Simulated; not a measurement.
Values are calculated unless marked as measured or tabulated.
How relativity changes the ionisation of neutral actinium ([Rn] 6d1 7s2) to Ac+ ([Rn] 7s2). Spin-unpolarised spherical Kohn-Sham, PBEsol, point nucleus unless stated (finite: rms radius 5.6697 fm), a radial shooting solver on a logarithmic mesh with Libxc functionals. A level marked "c x" has the speed of light scaled by that factor and shares open shells by 2j + 1; other Dirac levels either fill j = l - 1/2 first or share by 2j + 1.

non-rel.: E(Ac) (hartree) -23721.0938; E(Ac+) (hartree) -23720.8452; IE (eV) 6.765; HOMO 7s; <r> HOMO (bohr) 4.844
scalar-rel.: E(Ac) (hartree) -25697.4442; E(Ac+) (hartree) -25697.2549; IE (eV) 5.152; HOMO 6d; <r> HOMO (bohr) 3.544
scalar-rel., finite nucleus: E(Ac) (hartree) -25685.0558; E(Ac+) (hartree) -25684.8663; IE (eV) 5.157; HOMO 6d; <r> HOMO (bohr) 3.543
Dirac, 2j+1 shares: E(Ac) (hartree) -25779.5933; E(Ac+) (hartree) -25779.4044; IE (eV) 5.139; HOMO 6d5/2; <r> HOMO (bohr) 3.642
Dirac, low j first: E(Ac) (hartree) -25779.6016; E(Ac+) (hartree) -25779.4044; IE (eV) 5.365; HOMO 6d3/2; <r> HOMO (bohr) 3.456
Dirac, 2j+1 shares, finite nucleus: E(Ac) (hartree) -25766.9895; E(Ac+) (hartree) -25766.8004; IE (eV) 5.144; HOMO 6d5/2; <r> HOMO (bohr) 3.640
Dirac, c x 1.25: E(Ac) (hartree) -24917.7985; E(Ac+) (hartree) -24917.5875; IE (eV) 5.742; HOMO 6d5/2; <r> HOMO (bohr) 3.435
Dirac, c x 5: E(Ac) (hartree) -23786.7024; E(Ac+) (hartree) -23786.4561; IE (eV) 6.703; HOMO 7s1/2; <r> HOMO (bohr) 4.826
Dirac, c x 100: E(Ac) (hartree) -23721.2566; E(Ac+) (hartree) -23721.0080; IE (eV) 6.765; HOMO 7s1/2; <r> HOMO (bohr) 4.844

NIST Atomic Spectra Database: 5.380 eV (measured). The relativistic part of the total energy of Ac is -2046 hartree (Dirac, 2j+1 shares, finite nucleus), 8.6 % of the non-relativistic value. Spin polarisation and multiplet splitting of open shells are left out at every level.

Beside tabulated values, note that relativity, absent from the non-relativistic runs, is large for the heavy elements, and spin-unpolarised runs miss the spin-polarisation part of the exchange energy of open shells, and scalar-relativistic runs lack spin-orbit coupling.

Run times: 18 timed runs behind this took 0.17 to 0.31 s of wall time each (median 0.26 s), on one thread (processor not recorded).
